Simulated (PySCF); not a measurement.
CH3F3OSi. Atoms are numbered in the order given.

```xyz
9

Si     1.0139    -0.6951     0.2252
O      2.0514    -0.0497    -0.8916
C     -0.7075     0.1722     0.1126
F     -1.2923     0.0199    -1.0820
F     -0.5956     1.4966     0.3312
F     -1.5525    -0.3116     1.0365
H      0.8274    -2.1256    -0.1125
H      1.4634    -0.4921     1.6321
H      2.3129     0.8700    -0.7872
```

Geometry optimised at PBE0-D3(BJ)/def2-SVP. One conformer was computed; it need not be the lowest.

All values below come from PySCF with PBE/def2-TZVP.

Atomic charges (e):

```json
[
 {"atom": "Si1", "meta-Löwdin": "0.80", "IAO": "0.94"},
 {"atom": "O2", "meta-Löwdin": "-0.72", "IAO": "-0.77"},
 {"atom": "C3", "meta-Löwdin": "0.51", "IAO": "0.50"},
 {"atom": "F4", "meta-Löwdin": "-0.25", "IAO": "-0.26"},
 {"atom": "F5", "meta-Löwdin": "-0.26", "IAO": "-0.28"},
 {"atom": "F6", "meta-Löwdin": "-0.25", "IAO": "-0.27"},
 {"atom": "H7", "meta-Löwdin": "-0.08", "IAO": "-0.11"},
 {"atom": "H8", "meta-Löwdin": "-0.10", "IAO": "-0.14"},
 {"atom": "H9", "meta-Löwdin": "0.36", "IAO": "0.37"}
]
```

Task: Give the Mayer and Wiberg (Löwdin basis) orders of the bonds. (Estimate from the structure and the level; the computed values follow.)

Result: 
```json
[
 {"bond": "Si1–O2", "Mayer": "1.24", "Wiberg": "1.73"},
 {"bond": "Si1–C3", "Mayer": "0.91", "Wiberg": "1.00"},
 {"bond": "C3–F4", "Mayer": "1.14", "Wiberg": "1.81"},
 {"bond": "C3–F5", "Mayer": "1.12", "Wiberg": "1.78"},
 {"bond": "C3–F6", "Mayer": "1.13", "Wiberg": "1.80"},
 {"bond": "Si1–H7", "Mayer": "0.93", "Wiberg": "0.92"},
 {"bond": "Si1–H8", "Mayer": "0.91", "Wiberg": "0.92"},
 {"bond": "O2–H9", "Mayer": "0.88", "Wiberg": "1.02"}
]
```
